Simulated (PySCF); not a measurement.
An EPR job on `[CH2-][CH][Si@@H]([AsH2])O[SiH3]` [radical].

Method: UKS B3LYP, def2-TZVP with a decontracted core on As, pcH-1 on C H O Si, non-relativistic, mean-field spin-orbit, GIAO (PySCF 2.14.0). Geometry: GFN2-xTB. A driver script takes a list of jobs; this job's settings line and coordinates (Å) are shown.

Command:
```bash
OMP_NUM_THREADS=1 python probes_run.py task.json out
```

Input:
```
{"job": {"kind": "epr", "basis": "pcH-1"}, "charge": -1, "multiplicity": 2}
C     -1.621642     1.988647     0.153471
C     -0.425555     1.316785     0.275087
Si    -0.304590    -0.495883     0.011879
As    -1.689933    -1.405986    -1.584240
O      1.264657    -1.065007    -0.324313
Si     2.708792    -0.958588     0.354535
H     -2.558341     1.449120     0.191021
H     -1.681150     3.065070     0.067309
H      0.479294     1.922321     0.245003
H     -0.542673    -1.275837     1.321164
H     -2.857187    -1.692203    -0.614320
H     -2.343199    -0.024509    -1.762769
H      2.930974     0.318015     1.048177
H      3.680549    -1.097895    -0.762383
H      2.955591    -2.036059     1.358466
```

Output:
```
UKS, coarse grid
  cycle   1  E = -2971.59361470  |g| = 1.52e+00
  cycle   2  E = -2970.91534477  |g| = 1.48e+00
  cycle   3  E = -2971.61236327  |g| = 7.11e-01
  cycle   4  E = -2971.84273241  |g| = 7.49e-02
  cycle   5  E = -2971.84209875  |g| = 6.64e-02
  cycle   6  E = -2971.84482333  |g| = 2.50e-02
  cycle   7  E = -2971.84510579  |g| = 4.48e-03
  cycle   8  E = -2971.84512524  |g| = 2.91e-03
  cycle   9  E = -2971.84513087  |g| = 1.19e-03
  cycle  10  E = -2971.84513212  |g| = 6.32e-04
UKS, final grid
  cycle   1  E = -2971.84510521  |g| = 7.41e-04
  cycle   2  E = -2971.84510472  |g| = 1.29e-03
  cycle   3  E = -2971.84510554  |g| = 9.80e-05
  cycle   4  E = -2971.84510555  |g| = 6.81e-05
  cycle   5  E = -2971.84510555  |g| = 4.47e-05
  cycle   6  E = -2971.84510555  |g| = 1.27e-05
E = -2971.84510555 Eh   <S^2> = 0.7543 (exact 0.7500)
g shifts (ppm)      1          2          3
  rmc          -131       -131       -131
  gc              6         44         -7
  oz_so       -4354       7639      22419
  total       -4472       7564      22285
hyperfine (MHz)  atom isotope    a_iso     a_fc   dipolar eigenvalues
    0   13C      31.74      31.78    -34.53    -34.04     68.57
    1   13C      26.93      26.84    -16.71    -12.65     29.36
    2  29Si     -79.65     -80.36    -26.06     12.33     13.73
    3  75As      86.54      91.42    -35.34    -26.59     61.94
    4   17O     -47.10     -47.17     -3.08      1.45      1.63
    5  29Si     -16.24     -16.25     -1.85      0.76      1.09
    6    1H     -25.37     -25.43    -17.23      1.38     15.85
    7    1H     -26.69     -26.69    -17.94      1.31     16.63
    8    1H     -10.62     -10.66     -6.96     -0.81      7.77
    9    1H      29.24      29.22     -1.97     -1.03      3.01
   10    1H      59.23      59.12     -1.26     -1.05      2.30
   11    1H      39.16      39.10     -2.89     -0.16      3.06
   12    1H       0.11       0.11     -1.08     -0.64      1.72
   13    1H      -0.16      -0.16     -0.64     -0.51      1.15
   14    1H       1.67       1.66     -0.67     -0.50      1.16
```

rmc, gc and oz_so are the mass-correction, gauge-correction and orbital-Zeeman/spin–orbit parts of the g shift along its three principal axes; a_iso is the isotropic hyperfine coupling and a_fc its Fermi-contact part. The program numbers atoms from 0.

Q: How far is ⟨S²⟩ from the pure-spin value?

A: S = 0.5 gives S(S+1) = 0.75; the run has 0.7543, 0.0043 more.

Q: Get g_iso from the total shifts.

A: Their mean is 8459 ppm; added to g_e = 2.002319 it gives 2.01078.

Main results: ⟨S²⟩ 0.754; g_iso 2.0108.

 Scalar relativity, which matters for contact couplings of copper and heavier atoms, is left out. The geometry optimisation had not met its thresholds, so the values belong to a structure short of the stationary point. Whether the extra electron is bound in the gas phase wasn't checked; a finite basis holds it in any case.

The run took 5.3 min of wall time (with the writing of density and orbital grids) on one thread of an Arm Neoverse V1 (shared host), and the process peaked at 1.3 GiB of memory.

One conformer stands for the species.
Labels such as C1 count atoms from 1, the log's own numbers from 0.
